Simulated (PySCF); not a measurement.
AcO: frontier orbitals

LC-ωPBE at R = 1.963 Å; PySCF, spin-free X2C with a Gaussian nucleus, basis sets Ac ANO-RCC-VDZP, O ANO-RCC-VDZP. State: doublet, about 0.3 electrons in the 5f shell (Mulliken). Only the outer orbitals are listed, counted within each symmetry.

```
spin  orbital  occ.  ε (eV)  on Ac (%)          main shells (%)
   α      16σ     1  -28.19         46          50 O s, 44 Ac p
   α       9π     1  -24.35         99                  99 Ac p
   α       9π     1  -24.35         99                  99 Ac p
   α      17σ     1  -20.97         57          49 Ac p, 40 O s
   α      10π     1   -9.77         22          78 O p, 16 Ac d
   α      10π     1   -9.77         22          78 O p, 16 Ac d
   α      18σ     1   -9.02         26  73 O p, 15 Ac d, 8 Ac p
   α      19σ     1   -5.94        100         85 Ac s, 10 Ac p
   α      11π     0    0.32        100         86 Ac p, 13 Ac d
   α      11π     0    0.32        100         86 Ac p, 13 Ac d
   α       5δ     0    0.90        100                  99 Ac d
   β      16σ     1  -28.18         46          51 O s, 43 Ac p
   β       9π     1  -24.19         99                  99 Ac p
   β       9π     1  -24.19         99                  99 Ac p
   β      17σ     1  -20.96         57          50 Ac p, 40 O s
   β      10π     1   -9.82         21          79 O p, 15 Ac d
   β      10π     1   -9.82         21          79 O p, 15 Ac d
   β      18σ     1   -9.08         24          75 O p, 14 Ac d
   β      19σ     0   -0.64        100         86 Ac s, 10 Ac p
   β      11π     0    1.13        100         86 Ac p, 14 Ac d
   β      11π     0    1.13        100         86 Ac p, 14 Ac d
```

**Question.** Which are the highest filled and the lowest empty level, where do they sit, and how wide is the gap?

**Answer.** Highest filled α 19σ at -5.94 eV (in %: 85 Ac s, 10 Ac p); lowest empty β 19σ at -0.64 eV (in %: 86 Ac s, 10 Ac p); the gap at LC-ωPBE is 5.30 eV.

```
bond order (Mayer)                              : 2.13
⟨S²⟩                                            : 0.753
charge on Ac (Mulliken, basis-dependent)        : 0.62
charge on Ac (Löwdin, basis-dependent)          : 0.30
dipole moment (positive dipole means Ac(−)O(+)) : -5.70 D
```

These are scalar-relativistic numbers at best; spin–orbit coupling would shift them, the dissociation energy most. With d or f electrons several states lie close, and the lowest PBE0 determinant need not be the measured ground state.
